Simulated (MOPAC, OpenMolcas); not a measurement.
C3H7B (SMILES C=CBC): methods side by side

The species is C3H7B (11 atoms), meant as a singlet with charge 0. SMILES: `C=CBC`. Geometry: relaxed at PBE0-D4/def2-TZVP. This is one conformer, not always the lowest.

```xyz
11

C    -1.8112    0.3968    0.9701
C    -0.9428   -0.1247    0.0976
B     0.5568    0.2396    0.1486
C     1.5870   -0.3689   -0.8530
H    -2.8717    0.1584    0.9648
H    -1.4758    1.0927    1.7343
H    -1.3311   -0.8188   -0.6485
H     0.8945    1.0176    1.0018
H     1.2799   -0.1443   -1.8829
H     2.6181   -0.0407   -0.7222
H     1.5617   -1.4648   -0.7902
```

Quantity: the dipole moment, in D. The values are calculated.

| level | kind | program | value (D) | CPU time |
| --- | --- | --- | --- | --- |
| PM6 | semi-empirical | MOPAC | 0.47 | – |
| HF/6-31G* (spherical functions) | Hartree–Fock | OpenMolcas | 0.78 | 3.4 s |
| SVWN5/6-31G* (spherical functions) | LDA | OpenMolcas | 0.89 | 16 s |
| BLYP/6-31G* (spherical functions) | GGA | OpenMolcas | 0.85 | 23 s |
| revPBE/6-31G* (spherical functions) | GGA | OpenMolcas | 0.85 | 24 s |
| r2SCAN/6-31G* (spherical functions) | meta-GGA | OpenMolcas | 0.84 | 29 s |
| M06-2X/6-31G* (spherical functions) | hybrid meta-GGA | OpenMolcas | 0.74 | 28 s |

The values span 0.47 to 0.89 D. Magnitudes only. Times are those of the runs behind each value, whatever else they computed, on shared processors of several kinds: orders of magnitude only.

Hardware for the timed runs behind this: one thread of Intel Xeon 6975P-C (Granite Rapids). The hosts were shared with other jobs.
